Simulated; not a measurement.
Calculated with an electronic-structure code (gas phase, PBE0-D4/def2-TZVP geometries, no zero-point term in ΔE). CBS: MP2 limit from def2 TZ/QZ plus the TZ coupled-cluster correction, frozen cores. This one scheme is used for every species. DFT in def2-TZVPP. B3LYP here is the variant with VWN-RPA as its local correlation; programs differ in this. Each species was taken in one conformer, which may not be the lowest.

Consider the formal exchange of groups at the Al–Cl bond: `[CH3][Al]([SiH3])[Cl]` + CH₃OH → `[CH3][Al]([SiH3])[CH2]O` + HCl.

| level | ΔE (eV) |
| --- | --- |
| PBE-D4 | 1.91 |
| B3LYP-D4 | 2.00 |

Task: What does CCSD(T)/CBS give? (An estimate is asked.)

Result: the program gave: +2.01 eV. The listed levels differ from it by -0.10, -0.01 eV.

Largest T1 diagnostic among the species: 0.011.

In def2-TZVPP, CCSD(T) changes the Hartree–Fock value by −0.24 eV (the triples alone add −0.02 eV) and MP2 changes it by −0.18 eV. From PBE to PBE0 (25 % exact exchange), in def2-TZVPP and without D4, ΔE moves by +0.07 eV.

CCSD(T)/CBS has its own doubt, a few kJ/mol and more with outer-core shells, so smaller differences from it don't rank the levels.

Wall times of runs on species here (2 to 14 atoms): PBE-D4/def2-TZVPP single point (4 runs), 0.25 to 2.9 s each on 2 to 4 threads; PBE0-D4/def2-TZVP vibrational analysis (3 runs), 1.5 to 76 s each on 2 threads. The processor was Arm Neoverse V2 (where recorded). Some hosts were shared, so the times are rough. The program was a development build.
